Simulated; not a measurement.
Rg, configuration [Rn] 5f14 6d10 7s1 (a chosen configuration; the ground configuration is not known).

Calculated with a radial shooting solver on a logarithmic mesh with Libxc functionals: Dirac Kohn-Sham, PW91, spin-unpolarised, spherical densities, finite nucleus; Fermi nuclear charge, rms radius 6.05 fm (estimated from 0.836 A^(1/3) + 0.57 fm).

Energy parts (hartree):
| part | energy |
|---|---|
| total | -46200.5279 |
| kinetic | 65261.8815 |
| electron-nucleus | -127318.7224 |
| Hartree | 16549.8464 |
| exchange-correlation | -693.5334 |

Orbitals (lengths in bohr, moments of r in powers of bohr; <r^-3> diverges for s and p1/2; r(max) is where P^2 peaks; r(90%) holds 90 % of the orbital's charge):
orbital	occ.	eigenvalue (hartree)	r(max)	r(90%)	<r^-3>	<r^2>
1s1/2	2	-6861.964	0.005412	0.0190	-	0.0001456
2s1/2	2	-1387.566	0.03526	0.0662	-	0.002070
2p1/2	2	-1352.329	0.02311	0.0559	-	0.001336
2p3/2	4	-973.7748	0.03495	0.0735	71570	0.002484
3s1/2	2	-370.4434	0.1014	0.162	-	0.01367
3p1/2	2	-352.9814	0.09223	0.154	-	0.01193
3p3/2	4	-261.6911	0.1152	0.186	19370	0.01790
3d3/2	4	-234.0232	0.08712	0.165	3507	0.01311
3d5/2	6	-218.2377	0.09275	0.173	2352	0.01463
4s1/2	2	-104.9425	0.2246	0.334	-	0.06154
4p1/2	2	-96.37573	0.2188	0.332	-	0.05968
4p3/2	4	-70.48012	0.2609	0.391	5652	0.08383
4d3/2	4	-57.07148	0.2469	0.388	999.6	0.07971
4d5/2	6	-52.84660	0.2577	0.404	646.1	0.08661
4f5/2	6	-35.23769	0.2110	0.387	175.2	0.07446
4f7/2	8	-34.00010	0.2156	0.394	158.9	0.07750
5s1/2	2	-26.72125	0.4483	0.651	-	0.2392
5p1/2	2	-22.90719	0.4525	0.667	-	0.2483
5p3/2	4	-15.56037	0.5320	0.786	1595	0.3460
5d3/2	4	-9.98546	0.5508	0.849	253.7	0.3929
5d5/2	6	-8.93951	0.5734	0.886	160.4	0.4280
5f5/2	6	-2.40992	0.6211	1.09	31.44	0.6100
5f7/2	8	-2.19581	0.6338	1.12	27.95	0.6410
6s1/2	2	-4.58776	0.8943	1.34	-	1.015
6p1/2	2	-3.24067	0.9409	1.46	-	1.171
6p3/2	4	-1.77219	1.139	1.82	293.9	1.801
6d3/2	4	-0.30257	1.396	2.70	26.01	3.648
6d5/2	6	-0.20238	1.492	3.03	14.50	4.514
7s1/2	1	-0.31091	2.160	3.81	-	7.569

The highest occupied level is 6d5/2 at -5.507 eV. Summed over all electrons, <r^2> = 78.87 bohr^2, which gives a Langevin (diamagnetic) susceptibility term of -62.5 x 10^-6 cm^3/mol. The density falls to 0.001 e/bohr^3 at r = 4.37 bohr. The electron density at the nucleus is 3.199e+07 e/bohr^3.

The run behind this needed 0.28 s of wall time on one thread (processor not recorded).
